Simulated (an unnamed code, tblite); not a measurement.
Removing and adding an electron: Au(tfac)(C3H6) (C8H10AuF3O2). The state is a singlet with charge 0. Geometry: PBE-D4/def2-SVP. The unnamed code, gas phase; energy differences of separate SCF runs; the oxidised species was run as a doublet alone; the reduced species was run as a doublet alone.

| atom | x (Å) | y (Å) | z (Å) |
| --- | --- | --- | --- |
| Au1 | -0.4554 | 1.1184 | -0.2595 |
| O2 | 1.2270 | -0.2714 | -0.3889 |
| C3 | 1.2157 | -1.5387 | -0.2488 |
| C4 | 2.5506 | -2.2390 | -0.4089 |
| C5 | 0.0765 | -2.3356 | 0.0411 |
| C6 | -1.2274 | -1.8518 | 0.2191 |
| C7 | -2.3047 | -2.9216 | 0.5347 |
| F8 | -2.0083 | -3.5701 | 1.6883 |
| F9 | -2.3559 | -3.8540 | -0.4486 |
| F10 | -3.5233 | -2.3799 | 0.6613 |
| O11 | -1.6671 | -0.6599 | 0.1624 |
| H12 | 3.3474 | -1.4935 | -0.5838 |
| H13 | 2.5145 | -2.9453 | -1.2644 |
| H14 | 2.7910 | -2.8361 | 0.4946 |
| H15 | 0.2283 | -3.4202 | 0.1338 |
| C16 | -1.3988 | 2.9853 | -0.3072 |
| C17 | 0.0048 | 3.1587 | -0.5529 |
| C18 | 0.9598 | 3.7520 | 0.4564 |
| H19 | -1.8207 | 3.2514 | 0.6787 |
| H20 | -2.1165 | 3.0170 | -1.1448 |
| H21 | 0.3190 | 3.2739 | -1.6081 |
| H22 | 1.9738 | 3.3142 | 0.3618 |
| H23 | 1.0582 | 4.8470 | 0.2865 |
| H24 | 0.6113 | 3.5993 | 1.4973 |

In the def2 sets Au takes a core potential; there is no spin–orbit coupling. The xTB rows come from tblite. HOMO above LUMO, or a gap near zero within one spin, warns that the state may not be the lowest or that an electron is smeared out.

| level | −HOMO (eV) | vertical IE (eV) | −LUMO (eV) | vertical EA (eV) | HOMO–LUMO gap (eV) | IE − EA (eV) | remarks |
| --- | --- | --- | --- | --- | --- | --- | --- |
| GFN1-xTB | 11.66 | 13.96 | 8.81 | 5.98 | 2.85 | 7.98 | – |
| GFN2-xTB | 10.73 | 13.20 | 7.96 | 5.16 | 2.77 | 8.04 | – |
| PBE-D4/def2-SVP | 5.61 | 8.24 | 2.28 | -0.22 | 3.33 | 8.46 | HOMO above zero (-1 doublet), gap within one spin near zero (+1 doublet), gap within one spin near zero (-1 doublet) |
| PBE0-D4/def2-SVP | 6.71 | 8.45 | 1.42 | -0.18 | 5.29 | 8.63 | HOMO above zero (-1 doublet) |

Relaxing the oxidised species (PBE-D4/def2-SVP) changes its energy by -0.33 eV at PBE-D4/def2-SVP, so the adiabatic ionisation energy to this nearest minimum is 7.91 eV. At PBE0-D4/def2-SVP it is 8.26 eV.     A HOMO above zero means that the electron is unbound at that level or that self-interaction error raises the level; the energy of removing that electron tells which. Raw xTB energy differences between charge states are shifted by several eV; the methods need an empirical correction for them. Sets without diffuse functions give affinities that are too small. A negative affinity means that the extra electron isn't bound; its size then hangs on the basis.

Wall-clock times with 24 atoms in the input: PBE-D4/def2-SVP single point in the unnamed code (4 runs), 8 to 19 s each on 6 threads; PBE0-D4/def2-SVP single point in the unnamed code (3 runs), 14 to 41 s each on 6 threads. They ran on Intel Xeon at 2.5 GHz. Each time covers all that its run computed. The hosts were shared, and the unnamed code was a development build.
